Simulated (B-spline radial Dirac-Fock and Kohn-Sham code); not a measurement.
Binding energies of U⁷⁴⁺ at several levels of theory

System: the U⁷⁴⁺ ion, configuration [Ne] 3s2 3p6.

The density-functional columns are spherical, spin-unpolarised Dirac-Kohn-Sham results without Breit or QED terms: −ε is minus the orbital energy of the initial state and ΔSCF the difference of two total energies. The reference in the last column comes from Dirac-Fock energy differences between relaxed states, corrected for Breit and QED terms. All numbers are from a radial atomic solver, in eV; a selection of levels is shown. For the 1s level of heavy atoms much of the gap between ΔSCF and the reference is the Breit and QED part, -739.2 eV here; for other levels the error of the functional can be larger.

```csv
level,LDA −ε,LDA ΔSCF,Dirac-Fock
1s,122003.7,122837.3,122099.5
2s,27851.0,28054.3,28059.8
2p1/2,27170.4,27423.5,27305.7
2p3/2,23289.5,23496.4,23458.5
3s,10941.7,11025.4,11042.5
3p1/2,10682.6,10772.6,10735.9
3p3/2,9650.1,9730.6,9715.0
```

For the outermost level NIST gives 9720 ± 90 eV (theoretical); the differences from it are LDA −ε -69.86, LDA ΔSCF +10.65, Dirac-Fock -5.00 eV.

Values without a named source are computed, but for edge energies of neutral atoms, which are taken from tables.
